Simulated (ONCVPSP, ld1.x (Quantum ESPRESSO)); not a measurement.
Hardness and transferability of assorted potentials

Generated with ld1.x 7.5 (TM, RRKJ, ultrasoft, PAW), atompaw 4.2 or ONCVPSP 4.0.1. The cutoff is in Ry: for ld1.x and atompaw files where the sum of valence levels is converged to 10 mRy in a Bessel basis, for ONCV files where the hardest occupied wave has 1 mHa per electron of residual kinetic energy. The error is the largest all-electron minus pseudo excitation energy over each file’s own test configurations (ionisations up to +4, promotions, holes and added fractions of an electron), all of which were solved. The labels leave out finer settings (local radius, basis sizes, second energies), which also bear on the numbers. Spin-polarised tests are not counted. The rows are a selection from randomly drawn settings: files with unsolved tests, undetermined cutoffs or missed reference levels are left out.

A true bound ghost makes a file unfit for plane-wave use even where its test errors are small: the radial tests pick states by their node count and pass the ghost by.

```tsv
element	potential	cutoff (Ry)	largest error (meV)	bound ghosts
Co	ONCV, PBE, scalar-relativistic, rc 2.10/1.80/0.95/2.05 (spdf), local smoothed, core correction yes, reference 3d7 4s1, qcut 2.8/4.2/18.7/5.2, projectors 2/2/2/2	231	+32	s, p, f
Sn	ONCV, LDA (Perdew-Wang 92), scalar-relativistic, rc 1.75/1.90/1.40 (spd), local smoothed, core correction yes, reference 4d10 5s2 5p2, qcut 3.5/4.2/10.9, projectors 2/2/2	82	-64	s
Sb	ONCV, PBE, scalar-relativistic, rc 2.60/2.00 (sp), local p, core correction yes, reference 5s2 5p3, qcut 3.3/4.2, projectors 2/0	13	-122	none
Yb	ONCV, LDA (Perdew-Wang 92), fully relativistic, rc 1.95/1.80/2.65 (spd), local smoothed, core correction yes, reference 5s2 5p6 5d1 6s1, qcut 6.4/9/6.6, projectors 2/2/2	47	-373	none
Ta	ONCV, PW91, scalar-relativistic, rc 1.95/2.15/2.50 (spd), local smoothed, core correction yes, reference 5s2 5p6 5d3 6s2, qcut 5.8/6.9/5.8, projectors 2/2/2	23	-226	none
Po	ONCV, PBEsol, scalar-relativistic, rc 1.25/1.30/1.90 (spd), local smoothed, core correction no, reference 5s2 5p6 5d10 6s2 6p3.5, qcut 9.2/11.1/7.3, projectors 3/2/1	87	-400	none
Po	TM, Wu–Cohen, scalar-relativistic, rc 1.50/1.85/1.45 (spd), local s, core correction no, reference 5d10 6s2 6p4	70	-112	none
U	ONCV, PBE, scalar-relativistic, rc 1.95/2.35/3.10/1.60 (spdf), local smoothed, core correction no, reference 5f3 6s2 6p6 6d1, qcut 4.9/5.9/6/12.8, projectors 2/1/3/2	102	-38	none
```

Task: Fill in the row for Ga: ONCV, LDA (Perdew-Wang 92), scalar-relativistic, rc 1.90/1.95 (sp), local smoothed, core correction yes, reference 4s2 4p1, qcut 3/5, projectors 2/1.

Result: cutoff 44 Ry, largest error -23 meV, bound ghosts: none.

Run times: 9 timed runs behind this took 2 to 7.8 s of wall time each (median 4 s), on one thread (processor not recorded).
